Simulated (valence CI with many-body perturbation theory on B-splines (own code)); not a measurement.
# Forbidden lines of Fm XIX

Level of theory: configuration interaction combined with many-body perturbation theory (CI+MBPT): four valence electrons over a frozen Dirac-Fock core [Xe] 4f14 5d10, radial functions for each j: 7 s, 7 p, 7 d, 7 f, 4 g, 2 h, with the one-electron correlation potential Σ1 (screened to all orders), the two-electron term Σ2, the three-electron term Σ3, Breit, model QED; selected single and double excitations, second order for the rest, scaled by the run's own slope (own B-spline code, finite nucleus).

No measured levels were compared; by estimate terms of the open shell hold to a few per cent of their energy, and close levels can change places; configurations with another count of f electrons can be misplaced by thousands of cm⁻¹.

Lines 1 to 50 of 111 in falling wavelength, among levels below 474690 cm⁻¹, chosen from the decays that carry over 1 % of a level's rate. Wavelengths and rates use the calculated energies, so an error of 2000 cm⁻¹ moves a line at 10500 Å by 21 % and its rate by three times that or more. Electric multipoles are in the length gauge, E1 and E2 with the static RPA response of the core. Weak lines are less certain than strong ones. Lines between different terms over intervals too small for the method are left out, as are lines whose strength nearly cancels. Where a level lies close to another of its J and parity, the split of strength between their lines is uncertain.

Levels are named by their leading jj configuration (3d3/2^4 stands for four electrons in 3d with j = 3/2), which in mixed levels can hold well under half, so a name can repeat and another be missing. Letters in brackets count levels of one name in rising energy.

| λ vac (Å) | Upper | Lower | Type | A (s⁻¹) | Branch % |
| --- | --- | --- | --- | --- | --- |
| 12650 | (5f5/2 5f7/2 6s^2) J=1 | (5f5/2 5f7/2 6s^2) J=2 | M1 | 4.46e+00 | 4.9 |
| 10500 | (5f5/2^2 6s^2) J=2 | (5f5/2^2 6s^2) J=4 | E2 | 4.63e-04 | 100.0 |
| 9922 | (5f5/2 5f7/2^2 6s) J=8 [a] | (5f5/2^2 5f7/2 6s) J=7 [a] | M1 | 3.24e+01 | 100.0 |
| 9855 | (5f5/2^2 5f7/2 6s) J=8 | (5f5/2^2 5f7/2 6s) J=7 [b] | M1 | 1.85e+01 | 7.4 |
| 9680 | (5f7/2 6s^2 6p1/2) J=3 | (5f7/2^2 6s^2) J=2 | M1 | 2.16e+00 | 1.3 |
| 9454 | (5f7/2^2 6s^2) J=2 | (5f5/2 6s^2 6p1/2) J=2 | M1 | 5.87e+00 | 1.4 |
| 8568 | (5f5/2 6s^2 6p1/2) J=2 | (5f5/2 5f7/2 6s^2) J=1 | M1 | 3.78e+00 | 5.2 |
| 7845 | (5f5/2 5f7/2^2 6s) J=8 [b] | (5f5/2 5f7/2^2 6s) J=7 [a] | M1 | 1.72e+01 | 4.7 |
| 6605 | (5f5/2 5f7/2 6s^2) J=1 | (5f5/2^2 6s^2) J=0 | M1 | 5.20e+01 | 56.9 |
| 6234 | (5f5/2 5f7/2 6s^2) J=2 | (5f5/2 5f7/2 6s^2) J=3 | M1 | 2.74e+01 | 11.3 |
| 6021 | (5f5/2 5f7/2 6s^2) J=6 | (5f5/2 5f7/2 6s^2) J=5 | M1 | 7.85e+01 | 100.0 |
| 5186 | (5f5/2 5f7/2^2 6s) J=9 | (5f5/2^2 5f7/2 6s) J=8 | M1 | 7.00e+01 | 51.4 |
| 5109 | (5f5/2 6s^2 6p1/2) J=2 | (5f5/2 5f7/2 6s^2) J=2 | M1 | 3.39e+01 | 46.8 |
| 4970 | (5f5/2 5f7/2 6s^2) J=3 | (5f5/2^2 6s^2) J=2 | M1 | 1.61e+02 | 93.8 |
| 4837 | (5f7/2^2 6s^2) J=6 | (5f5/2 5f7/2 6s^2) J=6 | M1 | 5.10e+01 | 15.4 |
| 4783 | (5f7/2 6s^2 6p1/2) J=3 | (5f5/2 6s^2 6p1/2) J=2 | M1 | 8.55e+01 | 53.2 |
| 4612 | (5f5/2^2 5f7/2 6s) J=8 | (5f5/2 5f7/2^2 6s) J=8 [a] | M1 | 1.05e+02 | 42.3 |
| 4607 | (5f5/2 5f7/2^2 6s) J=8 [b] | (5f5/2^2 5f7/2 6s) J=8 | M1 | 7.67e+01 | 21.0 |
| 4494 | (5f7/2^2 6s^2) J=2 | (5f5/2 5f7/2 6s^2) J=1 | M1 | 6.05e+01 | 14.5 |
| 4248 | (5f5/2 5f7/2 6s^2) J=5 | (5f5/2^2 6s^2) J=4 | M1 | 2.89e+02 | 100.0 |
| 3825 | (5f5/2 6s^2 6p1/2) J=3 | (5f5/2 5f7/2 6s^2) J=3 | M1 | 2.14e+00 | 10.0 |
| 3807 | (5f7/2^2 6s^2) J=4 | (5f5/2 5f7/2 6s^2) J=3 | M1 | 2.10e+02 | 49.4 |
| 3744 | (5f5/2 6s^2 6p1/2) J=3 | (5f5/2 5f7/2 6s^2) J=4 | M1 | 1.24e+00 | 5.8 |
| 3727 | (5f7/2^2 6s^2) J=4 | (5f5/2 5f7/2 6s^2) J=4 | M1 | 1.82e+02 | 42.9 |
| 3602 | (5f5/2 5f7/2^2 6s) J=8 [b] | (5f5/2^2 5f7/2 6s) J=7 [c] | M1 | 1.79e+02 | 49.0 |
| 3457 | (5f5/2^2 6s^2) J=0 | (5f5/2^2 6s^2) J=2 | E2 | 5.09e-01 | 100.0 |
| 3439 | (5f5/2 5f7/2 6s^2) J=4 | (5f5/2^2 6s^2) J=4 | M1 | 1.03e+02 | 99.2 |
| 3373 | (5f5/2 5f7/2 6s^2) J=3 | (5f5/2^2 6s^2) J=4 | M1 | 1.07e+01 | 6.2 |
| 3317 | (5f7/2^2 6s^2) J=2 | (5f5/2 5f7/2 6s^2) J=2 | M1 | 2.12e+02 | 50.7 |
| 3305 | (5f7/2 6s^2 6p1/2) J=3 | (5f7/2^2 6s^2) J=4 | M1 | 4.34e+00 | 2.7 |
| 3291 | (5f7/2 6s^2 6p1/2) J=3 | (5f5/2 6s^2 6p1/2) J=3 | M1 | 1.66e+01 | 10.4 |
| 3224 | (5f5/2 5f7/2^2 6s) J=8 [c] | (5f5/2^2 5f7/2 6s) J=8 | M1 | 7.60e+01 | 22.8 |
| 3149 | (5f5/2^2 5f7/2 6s) J=8 | (5f5/2^2 5f7/2 6s) J=7 [a] | M1 | 1.25e+02 | 50.2 |
| 3139 | (5f5/2 5f7/2^2 6s) J=8 [b] | (5f5/2^2 5f7/2 6s) J=7 [b] | M1 | 7.55e+00 | 2.1 |
| 3089 | (5f7/2^2 6s^2) J=4 | (5f5/2 5f7/2 6s^2) J=5 | M1 | 2.88e+01 | 6.8 |
| 2821 | (5f7/2 6s^2 6p1/2) J=4 | (5f5/2 6s^2 6p1/2) J=3 | M1 | 5.16e+02 | 89.8 |
| 2808 | (5f5/2 6s^2 6p1/2) J=2 | (5f5/2 5f7/2 6s^2) J=3 | M1 | 1.26e+01 | 17.3 |
| 2765 | (5f5/2 5f7/2 6s^2) J=2 | (5f5/2^2 6s^2) J=2 | M1 | 2.15e+02 | 88.6 |
| 2697 | (5f5/2 5f7/2^2 6s) J=8 [c] | (5f5/2^2 5f7/2 6s) J=7 [c] | M1 | 1.31e+01 | 3.9 |
| 2682 | (5f7/2^2 6s^2) J=6 | (5f5/2 5f7/2 6s^2) J=5 | M1 | 2.80e+02 | 84.6 |
| 2470 | (5f7/2 6s^2 6p1/2) J=3 | (5f5/2 5f7/2 6s^2) J=2 | M1 | 2.34e+01 | 14.5 |
| 2441 | (5f5/2 5f7/2^2 6s) J=9 | (5f5/2 5f7/2^2 6s) J=8 [a] | M1 | 6.62e+01 | 48.6 |
| 2429 | (5f5/2 5f7/2^2 6s) J=8 [c] | (5f5/2^2 5f7/2 6s) J=7 [b] | M1 | 2.40e+02 | 71.8 |
| 2305 | (5f5/2 5f7/2^2 6s) J=8 [b] | (5f5/2 5f7/2^2 6s) J=8 [a] | M1 | 2.49e+01 | 6.8 |
| 2269 | (5f5/2 5f7/2 6s^2) J=1 | (5f5/2^2 6s^2) J=2 | M1 | 3.43e+01 | 37.5 |
| 2165 | (5f7/2^2 6s^2) J=2 | (5f5/2 5f7/2 6s^2) J=3 | M1 | 1.20e+02 | 28.8 |
| 2162 | (5f5/2 6s^2 6p1/2) J=3 | (5f5/2^2 6s^2) J=2 | M1 | 4.30e+00 | 20.1 |
| 2162 | (5f5/2 6s^2 6p1/2) J=3 | (5f5/2^2 6s^2) J=2 | E2 | 7.40e-01 | 3.5 |
| 1912 | (5f7/2^2 6s^2) J=0 | (5f5/2 5f7/2 6s^2) J=1 | M1 | 1.27e+03 | 98.6 |
| 1870 | (5f5/2 5f7/2^2 6s) J=8 [b] | (5f5/2^2 5f7/2 6s) J=7 [a] | M1 | 5.94e+01 | 16.3 |

Time and hardware: the calculation behind this took 7.6 min (wall time) on one thread of Intel Xeon at 2.3 GHz. The host was shared with other jobs.
